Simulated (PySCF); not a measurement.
Order these species by their calculated properties.

Each SMILES stands for a single optimised conformer of the isolated species, non-relativistic unless stated. Electronic properties by PySCF.

The conformers computed, where there is a choice (atom-mapped SMILES and torsion angles):
- `[CH3:1][CH2:2][CH2:3][O:4][SiH2:5][NH:6][CH3:7]`: C1–C2–C3–O4 -65°, C2–C3–O4–Si5 169°, C3–O4–Si5–N6 -54°, O4–Si5–N6–C7 -50°
- `[CH3:1][SiH2:2][c:3]1[n:4][o:5][cH:6][c:7]1[O:8][SiH3:9]`: C1–Si2–C3–N4 0°, C6–C7–O8–Si9 0°
- `[CH2:1]=[CH:2][C@@:3]([F:4])([C:5]#[C:6][CH3:7])[CH:8]([F:9])[F:10]`: C1–C2–C3–F4 -1°, C2–C3–C8–F9 -70°
- `[CH3:1][S:2][CH2:3][C:4]#[C:5][Si@@H:6]([OH:7])[S:8][CH3:9]`: C1–S2–C3–C4 63°, C5–Si6–S8–C9 57°, H–O7–Si6–C5 86°
- `[CH3:1][C:2]([CH3:3])([CH3:4])[O:5][SiH2:6][NH2:7]`: C1–C2–O5–Si6 169°, C2–O5–Si6–N7 59°, H–N7–Si6–O5 -178°, H–N7–Si6–O5 48°
- `[SiH3:1][CH2:2][c:3]1[n:4][o:5][cH:6][c:7]1[O:8][SiH3:9]`: Si1–C2–C3–N4 104°, C6–C7–O8–Si9 1°
- `[CH3:1][CH2:2][O:3][CH2:4][SiH2:5][NH:6][CH3:7]`: C1–C2–O3–C4 180°, C2–O3–C4–Si5 178°, O3–C4–Si5–N6 58°, C4–Si5–N6–C7 180°
- `[CH3:1][CH2:2][CH2:3][NH:4][SiH2:5][O:6][CH3:7]`: C1–C2–C3–N4 -62°, C2–C3–N4–Si5 -81°, C3–N4–Si5–O6 172°, N4–Si5–O6–C7 175°
- `[CH2:1]=[C:2]([CH3:3])[C@:4]1([CH:5]([F:6])[F:7])[CH:8]=[C:9]1[F:10]`: C1–C2–C4–C5 13°, C2–C4–C5–F6 166°
- `[CH2:1][C:2](=[O:3])/[CH:4]=[CH:5]/[O:6][CH3:7]`: C1–C2–C4–C5 180°, C4–C5–O6–C7 0°

The conformers of `C=CC1=CC(C)=CC[SiH2]C1` aren't listed.

(1) Rank by HOMO energy, highest first (PBE0/pcSseg-1 at GFN2-xTB geometries).
A. `o1nc([SiH2]C)c(O[SiH3])c1`
B. `CSCC#C[Si@@H](O)SC`
C. `CCCO[SiH2]NC`
D. `C=C[C@@](F)(C#CC)C(F)F`
E. `C1C[SiH2]CC(C=C)=CC=1C`
F. `CC(C)(C)O[SiH2]N`

(2) Give the two extremes of that set in hartree.

(3) Rank by HOMO–LUMO gap, highest first (PBE0/pcSseg-1 at GFN2-xTB geometries).
A. `CC(C)(C)O[SiH2]N`
B. `C[SiH2]c1nocc1O[SiH3]`
C. `CCOC[SiH2]NC`
D. `C=CC1=CC(C)=CC[SiH2]C1`
E. `[SiH3]CC1=NOC=C1O[SiH3]`
F. `CC(C)(C)C#CC1=CC[SiH2]1`

(4) By how much do the two ends of that ranking differ?

(5) Rank by dipole moment, lowest first (PBE0/pcSseg-1 at GFN2-xTB geometries).
A. `C[SiH2]c1nocc1O[SiH3]`
B. `CCCN[SiH2]OC`
C. `CC(C)(C)C#CC1=CC[SiH2]1`
D. `CSCC#C[Si@@H](O)SC`
E. `CC(C)(C)O[SiH2]N`
F. `C=C(C)[C@]1(C(F)F)C=C1F`
G. `c1c(c(C[SiH3])no1)O[SiH3]`

(6) By how much do the two ends of that ranking differ?

(7) Rank by smallest rotational constant, highest first (GFN2-xTB).
A. `CCOC[SiH2]NC`
B. `CCCN[SiH2]OC`
C. `CC(C)(C)O[SiH2]N`
D. `[CH2]C(=O)/C=C/OC` [radical]
E. `C[SiH2]c1nocc1O[SiH3]`
F. `CC(C)(C)C#CC1=CC[SiH2]1`

(8) By how much do the two ends of that ranking differ?

Answers

(1) E (-6.07 eV), B (-6.67 eV), C (-6.79 eV), A (-7.10 eV), F (-7.39 eV), D (-7.81 eV).

(2) `C=C[C@@](F)(C#CC)C(F)F`: -0.287 Eh; `C=CC1=CC(C)=CC[SiH2]C1`: -0.223 Eh.

(3) A (8.62 eV), C (7.53 eV), E (6.79 eV), B (6.61 eV), F (5.89 eV), D (5.04 eV).

(4) By 3.58 eV, between `CC(C)(C)O[SiH2]N` and `C=CC1=CC(C)=CC[SiH2]C1`.

(5) C (0.10 D), B (0.67 D), E (1.28 D), D (1.70 D), F (2.05 D), A (2.81 D), G (3.45 D).

(6) By 3.35 D, between `[SiH3]Cc1nocc1O[SiH3]` and `CC(C)(C)C#CC1=CC[SiH2]1`.

(7) C (1.285 GHz), D (1.145 GHz), B (0.846 GHz), A (0.781 GHz), E (0.531 GHz), F (0.419 GHz).

(8) By 0.866 GHz, between `CC(C)(C)O[SiH2]N` and `CC(C)(C)C#CC1=CC[SiH2]1`.

Run times: 12 timed runs behind this (inputs of 14 to 24 atoms) took 39 s to 2.4 min of wall time each (median 61 s), on one thread of various Arm Neoverse and Intel Xeon processors. The hosts were shared with other jobs, which can slow a run.
